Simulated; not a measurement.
Species: Bk I. Configuration: [Rn] 5f9 7s2.

Method: scalar-relativistic Kohn-Sham, PBEsol, spin-polarised, spherical densities, point nucleus; open shells are filled with parallel spins first (spin-orbit coupling, left out, can overturn this in heavy ions); hard spherical wall at 6 bohr; computed with a radial shooting solver on a logarithmic mesh with Libxc functionals.

Energy parts (hartree):
total: -32069.9012
kinetic: 38734.2410
electron-nucleus: -82142.7889
Hartree: 11851.5843
exchange-correlation: -512.9376

Orbitals (lengths in bohr, moments of r in powers of bohr; r(90%) holds 90 % of the orbital's charge):
orbital,occ.,eigenvalue (hartree),<1/r>,<r^2>,r(90%)
1s up,1,-4862.961,136.1,0.0002239,0.0234
1s down,1,-4862.961,136.1,0.0002239,0.0234
2s up,1,-928.0457,32.07,0.003323,0.0827
2s down,1,-928.0449,32.07,0.003323,0.0827
2p up,3,-754.6016,25.85,0.003070,0.0819
2p down,3,-754.6007,25.85,0.003070,0.0819
3s up,1,-238.1629,11.75,0.02131,0.200
3s down,1,-238.1413,11.75,0.02131,0.200
3p up,3,-190.6701,10.02,0.02341,0.213
3p down,3,-190.6474,10.02,0.02341,0.212
3d up,5,-153.0710,9.235,0.01959,0.200
3d down,5,-153.0529,9.236,0.01958,0.200
4s up,1,-62.43792,5.141,0.09725,0.420
4s down,1,-62.42329,5.140,0.09726,0.420
4p up,3,-46.97490,4.447,0.1154,0.460
4p down,3,-46.96224,4.447,0.1154,0.460
4d up,5,-32.67323,4.015,0.1251,0.487
4d down,5,-32.65917,4.015,0.1251,0.487
4f up,7,-17.93480,3.677,0.1204,0.495
4f down,7,-17.91341,3.677,0.1203,0.495
5s up,1,-14.12383,2.358,0.4036,0.847
5s down,1,-14.05613,2.363,0.4023,0.845
5p up,3,-9.22896,2.012,0.5194,0.966
5p down,3,-9.14232,2.017,0.5173,0.965
5d up,5,-4.42524,1.683,0.7090,1.15
5d down,5,-4.32278,1.688,0.7065,1.15
5f up,7,-0.10025,1.100,1.902,2.01
5f down,2,-0.00271,1.073,2.122,2.15
6s up,1,-1.97048,1.001,1.962,1.88
6s down,1,-1.87462,0.9921,1.994,1.90
6p up,3,-0.83229,0.7694,3.201,2.45
6p down,3,-0.76396,0.7546,3.323,2.50
6d up,0,0.03976,0.4430,8.714,4.14
6d down,0,0.06236,0.4261,9.198,4.23
6f up,0,0.46840,0.3243,15.47,4.95
6f down,0,0.47704,0.3376,15.47,4.96
7s up,1,-0.06471,0.3713,11.63,4.48
7s down,1,-0.05207,0.3665,11.86,4.51
7p up,0,0.15022,0.3382,14.37,4.82
7p down,0,0.16078,0.3387,14.49,4.84

The highest occupied level is 5f down at -0.074 eV. Summed over all electrons, <r^2> = 79.80 bohr^2, which gives a Langevin (diamagnetic) susceptibility term of -63.2 x 10^-6 cm^3/mol. The density falls to 0.001 e/bohr^3 at r = 4.78 bohr. The pressure on the wall is 6.28 GPa. Spin moment in Bohr magnetons: 5.

Timing: the calculation behind this needed 0.5 s of wall time on one thread (processor not recorded).
